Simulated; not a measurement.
Born–Oppenheimer molecular dynamics of BClFH2N (6 atoms, charge 0, multiplicity 1). It starts from a relaxed structure.

All numbers below come from RKS BHLYP/6-31G* in the program.

```json
{
 "ensemble": "NVT, Nosé–Hoover chain",
 "time step": "1 fs",
 "steps asked": "166",
 "set temperature": "200 K",
 "thermostat": "time constant 50 fs, chain length 5",
 "seed": "214504"
}
```

First frame:

```xyz
6
Properties=species:S:1:pos:R:3
B -0.016 0.011 0.081
N -0.016 -0.001 1.464
H -0.849 -0.082 2.012
H 0.833 0.071 1.990
F 1.112 0.119 -0.598
Cl -1.531 -0.118 -0.829
```

Q: What does the run give?

A: All steps were run.

* steps done: 166
* time covered: 166 fs
* mean temperature over the second half: 200 K
* spread of the potential energy over the second half: 5.0 meV per atom
* mean potential energy of the second half above the start: 18.1 meV per atom

The conserved energy stayed within 1.8 meV per atom of its start (net change 0.52 meV per atom), so the integration is sound. A run of 0.17 ps of so small a system gives no equilibrium averages.

Q: What happens to the structure?

A: The same pairs are bonded in the first frame and the last. Pairs count as bonded within 1.25 times the sum of covalent radii (0.12 Å more for H–H). This is one draw of velocities; another would differ in detail.

Q: How do temperature and energy run in time?

A: 
| time (fs) | T (K) | potential energy less start (eV) | conserved less start (meV/atom) |
| --- | --- | --- | --- |
| 0 | 200 | 0.000 | 0.00 |
| 5 | 114 | 0.047 | 0.35 |
| 10 | 97 | 0.057 | 0.49 |
| 15 | 45 | 0.086 | 0.70 |
| 20 | 54 | 0.082 | 0.65 |
| 25 | 89 | 0.065 | 0.43 |
| 30 | 122 | 0.049 | 0.12 |
| 35 | 165 | 0.031 | 0.09 |
| 40 | 126 | 0.059 | 0.49 |
| 45 | 144 | 0.058 | 0.64 |
| 50 | 106 | 0.086 | 0.80 |
| 55 | 165 | 0.063 | 0.64 |
| 60 | 97 | 0.106 | 0.65 |
| 65 | 156 | 0.080 | 0.38 |
| 70 | 127 | 0.102 | 0.42 |
| 75 | 172 | 0.086 | 0.53 |
| 80 | 200 | 0.081 | 0.70 |
| 85 | 172 | 0.103 | 0.97 |
| 90 | 262 | 0.063 | 0.89 |
| 95 | 143 | 0.129 | 1.07 |
| 100 | 195 | 0.102 | 0.66 |
| 105 | 151 | 0.126 | 0.56 |
| 110 | 208 | 0.097 | 0.32 |
| 115 | 201 | 0.104 | 0.45 |
| 120 | 197 | 0.112 | 1.10 |
| 125 | 221 | 0.104 | 1.42 |
| 130 | 189 | 0.121 | 1.25 |
| 135 | 221 | 0.102 | 0.59 |
| 140 | 205 | 0.110 | 0.51 |
| 145 | 278 | 0.071 | 0.18 |
| 150 | 148 | 0.141 | 0.47 |
| 155 | 207 | 0.116 | 1.18 |
| 160 | 119 | 0.166 | 1.74 |
| 165 | 201 | 0.122 | 1.28 |

The run took 4.6 min on 1 thread of Intel(R) Xeon(R) Platinum 8488C (Sapphire Rapids), on a shared host, peak memory 0.14 GiB.
